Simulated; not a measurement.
Ho65+, 2 electrons, occupied as [He]. Method: Dirac Kohn-Sham, revPBE, spin-unpolarised, spherical densities, finite nucleus; Fermi nuclear charge, rms radius 5.2022 fm; computed with a radial shooting solver on a logarithmic mesh with Libxc functionals.

Normalised radial functions P(r) = r R(r) (large component), r in bohr:

r           1s1/2
0.0009349  1.3491
0.00117    1.6150
0.001463   1.9255
0.001831   2.2845
0.00229    2.6935
0.002865   3.1513
0.003585   3.6515
0.004485   4.1803
0.00561    4.7140
0.007019   5.2166
0.008781   5.6382
0.01099    5.9170
0.01374    5.9852
0.0172     5.7819
0.02151    5.2734
0.02691    4.4760
0.03367    3.4727
0.04212    2.4081
0.0527     1.4511
0.06593    0.7335
0.08249    0.2975

1s1/2: eigenvalue -63517 eV, 0 radial nodes, <r> = 0.0206 bohr, 90 % of the charge inside 0.0373 bohr.

Time and hardware: the calculation behind this took 0.01 s (wall time) on one thread (processor not recorded).
